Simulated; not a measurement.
Polarisability of the seaborgium ion Sg4+, [Rn] 5f14 6d2, at imaginary frequency. Calculated with a radial shooting solver on a logarithmic mesh with Libxc functionals: scalar-relativistic Kohn-Sham, LDA (Slater exchange, Perdew-Wang correlation), spin-polarised, spherical densities, finite nucleus; open shells are filled with parallel spins first (spin-orbit coupling, left out, can overturn this in heavy ions); Fermi nuclear charge, rms radius 5.97 fm (estimated from 0.836 A^(1/3) + 0.57 fm). Response by self-consistent Sternheimer equations with the Hartree and adiabatic LDA kernel, the relativistic mass of each level held fixed and spin-orbit coupling left out.

| w (hartree) | alpha1(iw) (bohr^3) |
|---|---|
| 0.00266 | 6.726 |
| 0.0143 | 6.724 |
| 0.0360 | 6.711 |
| 0.0697 | 6.672 |
| 0.118 | 6.575 |
| 0.186 | 6.378 |
| 0.280 | 6.030 |
| 0.413 | 5.502 |
| 0.605 | 4.803 |
| 0.892 | 3.963 |
| 1.35 | 3.022 |
| 2.12 | 2.049 |
| 3.59 | 1.166 |
| 6.94 | 0.4958 |
| 17.5 | 0.1177 |

Static values: alpha1 = 6.726 bohr^3 (0.9967 angstrom^3; uncoupled 10.92). C6 = 41.54, triple-dipole C9 = 182.7 atomic units. One-pole (London) frequency 4 C6 / (3 alpha1^2) = 1.224 hartree, against 1.514 for minus the highest occupied eigenvalue.

Cost: the calculation behind this took 4.5 s of wall time on one thread (processor not recorded).
